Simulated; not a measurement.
Geometry (Å), basis def2-TZVPD:
```xyz
2

Ga     0.00000     0.00000    -0.79294
Cl     0.00000     0.00000     1.44595
```

Output of a run of the program:

```
WARN dft: RAYON_NUM_THREADS=1 ignored (pool sized by the plan → 1); use --threads N
Functional definition: r2SCAN0
integrals: 0.03 GiB planned
732 factors; their error is unknown
mean field: 0.32 GiB planned
mean field evaluation 1: about -64899.5861 eV, gradient 2.0e1 eV
mean field evaluation 2: about -64898.6004 eV, gradient 3.0e1 eV
mean field evaluation 4: about -64900.5422 eV, gradient 7.7e-1 eV
mean field evaluation 8: about -64900.7386 eV, gradient 1.2e-2 eV
mean field -64900.73857127 eV, -2385.0581511936 hartree, gradient 3.2e-5 eV, S^2 0.000000; 0 other end points of the search recorded, 0 dependent functions left out
the calculation of the forces begins
reference -64900.73858364 eV, -2385.0581516481 hartree; 24, 24 occupied and 76, 76 virtual orbitals, 732 factors
Total energy: -64900.73858364 eV, -2385.0581516481 hartree
Atom 0 at    -0.000000    -0.000000    -0.792942 Å, force     0.000000    -0.000000     0.403274 eV/Å
Atom 1 at     0.000000     0.000000     1.445953 Å, force    -0.000000     0.000000    -0.403274 eV/Å
Dipole moment:    -0.000000     0.000000    -0.529064 e Å
```

Question: Write an input that produces this run.

Answer: One answer among several that fit: 
Input:
```yaml
crystal:
  periodic: [false, false, false]
  atoms:
    - {symbol: Ga, position_ang: [-0.00000000, -0.00000000, -0.79294171]}
    - {symbol: Cl, position_ang: [0.00000000, 0.00000000, 1.44595253]}
basis:
  gaussian:
    orbitals: def2-TZVPD
hamiltonian:
  xc: {name: r2SCAN0}
output: {forces: true}
```
